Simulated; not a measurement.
Cost and result up the ladder for Co(C5H4Br)(CO)2 (C₇H₄BrCoO₂) (15 atoms). Charge 0, multiplicity 1. Geometry: r2SCAN-D4/def2-SVP.

```xyz
15

Co   -0.576   -0.145   -0.400
C     1.446   -0.369   -0.069
Br    2.690   -1.346   -1.083
C     1.169    1.028   -0.241
C     0.230    1.366    0.765
C    -0.030    0.192    1.575
C     0.739   -0.883    1.073
H     1.593    1.677   -1.005
H    -0.225    2.346    0.910
H    -0.712    0.148    2.425
H     0.790   -1.904    1.448
C    -0.712   -1.145   -1.800
O    -0.791   -1.816   -2.735
C    -2.246    0.282   -0.423
O    -3.364    0.569   -0.439
```

Hardware A = 2 threads of AMD EPYC 7R13 on a shared host and a share (18 GiB) of an NVIDIA H100 80GB HBM3; B = 2 threads of AMD EPYC 7R13 on a shared host. Times are rough, and most runs start from the orbitals of an earlier one. No level here is sound enough to serve as a yardstick. Binding counts from free atoms at the same level (Co quartet, C triplet, Br doublet, H doublet, O triplet; other spins of the atoms weren't run), without zero-point energy or a counterpoise term.

The 6-31G sets use Cartesian d functions. B3LYP takes the VWN-RPA correlation. HSE06 is defined as in plane-wave codes, on full-range PBE exchange.

Run but left out: HF/6-31G (restricted singlet, unstable in another Hartree–Fock run and untested here); MP2/def2-TZVP, CCSD(T)/def2-SVP (restricted singlet, unstable towards broken spin symmetry).

```
                               level  functions  wall time
               PBE0-D4/def2-TZVP [A]        396      3.3 s
             r2SCAN-D4/def2-TZVP [A]        396      4.2 s
  PBE-D4/def2-TZVP (with forces) [A]        396      4.6 s
           LDA (SPW92)/def2-TZVP [A]        396        6 s
                 PBE-D4/def2-SVP [B]        209      6.5 s
              HSE06-D4/def2-TZVP [A]        396      7.5 s
B3LYP-D4/def2-TZVP (with forces) [A]        396      8.5 s
                  B3LYP-D4/6-31G [B]        147        9 s
                PBE0-D4/def2-SVP [B]        209       11 s
```

Problem. Estimate what each level gives for the binding energy per atom (eV).

Solution. 
| level | binding energy per atom (eV) | remarks |
| --- | --- | --- |
| PBE0-D4/def2-TZVP [A] | 5.02 | restricted SCF unstable in HF |
| r2SCAN-D4/def2-TZVP [A] | 5.07 | restricted SCF unstable in HF |
| PBE-D4/def2-TZVP (with forces) [A] | 5.30 | – |
| LDA (SPW92)/def2-TZVP [A] | 6.02 | restricted SCF unstable in HF |
| PBE-D4/def2-SVP [B] | 5.42 | restricted SCF unstable in HF |
| HSE06-D4/def2-TZVP [A] | 5.02 | restricted SCF unstable in HF |
| B3LYP-D4/def2-TZVP (with forces) [A] | 4.92 | restricted SCF unstable in HF |
| B3LYP-D4/6-31G [B] | 4.74 | restricted SCF unstable in HF |
| PBE0-D4/def2-SVP [B] | 5.10 | restricted SCF unstable in HF |
